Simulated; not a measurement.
The gradient vanishes at this geometry of Ge3H5.

```xyz
8

Ge     0.0158     0.7667     0.3067
Ge     2.0019    -0.3402    -0.2400
Ge    -1.9975    -0.1967    -0.3915
H      0.0849     2.2595    -0.0910
H      3.2893     0.3787     0.2132
H      2.0662    -1.8170     0.1993
H     -2.1998    -1.6643     0.0371
H     -3.2607     0.6133    -0.0340
```
Charge 0, spin multiplicity 2.

Q: Minimum or saddle, according to PBE0/def2-TZVP, unrestricted as run?

A: Minimum. Vibrational wavenumbers (cm⁻¹): 64, 166, 213, 238, 253, 347 (the lowest ones). Another start of this set ends 8.58 kcal/mol lower at this level ([GeH]1[GeH2][GeH2]1; Cs). <S²> is 0.86 against 0.75 for a pure state.
